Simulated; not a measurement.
`OB[SiH2][AlH2]` + `BO[C](=O)[GeH3]` → `BOB[SiH2][AlH2]` + `O=[C](O)[GeH3]`  (redistribution)

Gas-phase electronic energies from the program, PBE0-D4/def2-TZVP geometries. CBS: MP2 limit from def2 TZ/QZ plus the TZ coupled-cluster correction, frozen cores. Functionals use def2-TZVPP. For Ge outer-core shells are correlated without core-valence functions, which leaves a few kJ/mol of doubt a bond. Scalar relativity is left out up to krypton. Each species was taken in one conformer, which may not be the lowest.

```csv
level,ΔE (kJ/mol),difference from CCSD(T)/CBS
LDA (SPW92),-23.4,-18.6
r2SCANh-D4,-13.7,-8.9
r2SCAN0-D4,-12.2,-7.4
r2SCAN,-14.8,-10.0
MP2/def2-SVP,-4.4,0.4
CCSD(T)/def2-SVP,-3.4,1.4
CCSD(T)/def2-TZVPP,-1.5,3.3
MP2/def2-QZVPP,-4.0,0.8
MP2/CBS(def2),-5.3,-0.5
CCSD/CBS(def2),-4.9,-0.1
CCSD(T)/CBS,-4.8,0
```

Largest T1 diagnostic among the species: 0.017.

In def2-TZVPP, CCSD(T) changes the Hartree–Fock value by +3.8 kJ/mol (the triples alone add +0.1 kJ/mol) and MP2 changes it by +3.2 kJ/mol. From PBE to PBE0 (25 % exact exchange), in def2-TZVPP and without D4, ΔE moves by +4.5 kJ/mol. Leaving LDA and LC-ωPBE aside and taking each functional with its dispersion term where it has one, the values, not all of them listed here, spread over 11.0 kJ/mol, from PBE-D4 to ωB97X-V. LDA lies −5.2 kJ/mol from PBE without D4.

CCSD(T)/CBS has its own doubt, a few kJ/mol and more with outer-core shells, so smaller differences from it don't rank the levels.

Wall times of runs on species here (8 to 12 atoms): PBE-D4/def2-TZVPP single point (4 runs), 1.4 to 2.7 s each; r2SCAN0-D4/def2-TZVPP single point (4 runs), 2.3 to 6 s each; MP2/def2-QZVPP single point (4 runs), 9 to 27 s each; PBE0-D4/def2-TZVP vibrational analysis (4 runs), 63 s to 2.5 min each. They ran on 2 to 4 threads of various AMD EPYC and Arm Neoverse processors (where recorded). Some hosts were shared, so the times are rough. The program was a development build.
